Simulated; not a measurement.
Reaction (ligand exchange at the Si–Cl bond): `CN[SiH2]Cl` + NH₃ → `CN[SiH2]N` + HCl

Isolated molecules relaxed with PBE0-D4/def2-TZVP; ΔE leaves out vibrations. CCSD(T)/CBS adds triple-zeta CCSD(T) − MP2 to the extrapolated MP2 energy (def2 sets, frozen cores). This one scheme is used for every species. DFT in def2-TZVPP. B3LYP here is the variant with VWN-RPA as its local correlation; programs differ in this. HSE06 is defined as in plane-wave codes. One conformer a species, not always the lowest.

| level | ΔE (kJ/mol) | difference from CCSD(T)/CBS |
| --- | --- | --- |
| LDA (SPW92) | 48.8 | -5.8 |
| PBE-D4 | 58.3 | 3.7 |
| revPBE-D4 | 58.1 | 3.5 |
| BLYP-D4 | 55.3 | 0.7 |
| r2SCAN-D4 | 57.0 | 2.4 |
| B97M-V | 55.0 | 0.4 |
| PBE0-D4 | 57.3 | 2.7 |
| B3LYP-D4 | 54.7 | 0.1 |
| r2SCANh-D4 | 56.7 | 2.1 |
| r2SCAN0-D4 | 56.2 | 1.6 |
| HSE06-D4 | 57.6 | 3.0 |
| CAM-B3LYP-D4 | 50.7 | -3.9 |
| ωB97X-V | 54.9 | 0.3 |
| ωB97M-V | 55.0 | 0.4 |
| B2PLYP | 54.3 | -0.3 |
| PBE-QIDH | 55.7 | 1.1 |
| PBE | 58.2 | 3.6 |
| revPBE | 61.0 | 6.4 |
| BLYP | 55.5 | 0.9 |
| r2SCAN | 57.1 | 2.5 |
| PBE0 | 57.1 | 2.5 |
| B3LYP | 54.3 | -0.3 |
| r2SCANh | 56.7 | 2.1 |
| r2SCAN0 | 56.2 | 1.6 |
| HSE06 | 57.2 | 2.6 |
| CAM-B3LYP | 50.3 | -4.3 |
| LC-ωPBE | 52.5 | -2.1 |
| RPA@PBE/def2-TZVPP | 49.6 | -5.0 |
| HF/def2-SVP | 56.6 | 2.0 |
| MP2/def2-SVP | 53.8 | -0.8 |
| CCSD/def2-SVP | 52.2 | -2.4 |
| HF/def2-TZVPP | 54.4 | -0.2 |
| SCS-MP2/def2-TZVPP | 53.1 | -1.5 |
| CCSD/def2-TZVPP | 50.7 | -3.9 |
| CCSD(T)/def2-TZVPP | 51.6 | -3.0 |
| HF/def2-QZVPP | 53.9 | -0.7 |
| MP2/def2-QZVPP | 56.4 | 1.8 |
| SCS-MP2/def2-QZVPP | 54.7 | 0.1 |
| HF/CBS(def2) | 53.9 | -0.7 |
| CCSD/CBS(def2) | 53.8 | -0.8 |
| CCSD(T)/CBS | 54.6 | 0 |

Largest T1 diagnostic among the species: 0.010.

Leaving LDA and LC-ωPBE aside and taking each functional with its dispersion term where it has one, the values spread over 7.6 kJ/mol, from CAM-B3LYP-D4 to PBE-D4. LDA lies −9.4 kJ/mol from PBE without D4.

CCSD(T)/CBS has its own doubt, a few kJ/mol and more with outer-core shells, so smaller differences from it don't rank the levels.

Wall times of runs on species here (2 to 12 atoms): BLYP-D4/def2-TZVPP single point (4 runs), 0.2 to 2.6 s each on 2 to 4 threads; PBE-D4/def2-TZVPP single point (4 runs), 0.25 to 3 s each on 2 to 4 threads; r2SCAN0-D4/def2-TZVPP single point (4 runs), 0.55 to 6.5 s each on 2 to 4 threads; B97M-V/def2-TZVPP single point (4 runs), 0.7 to 9.5 s each on 2 to 4 threads; CCSD(T)/def2-QZVPP single point (2 runs), 0.95 to 10 s each on 2 threads; PBE0-D4/def2-TZVP vibrational analysis (4 runs), 1.5 s to 2.5 min each on 2 to 4 threads. They ran on AMD EPYC 7B13 or AMD EPYC 7R13 (where recorded). Some hosts were shared, and the program was a development build.
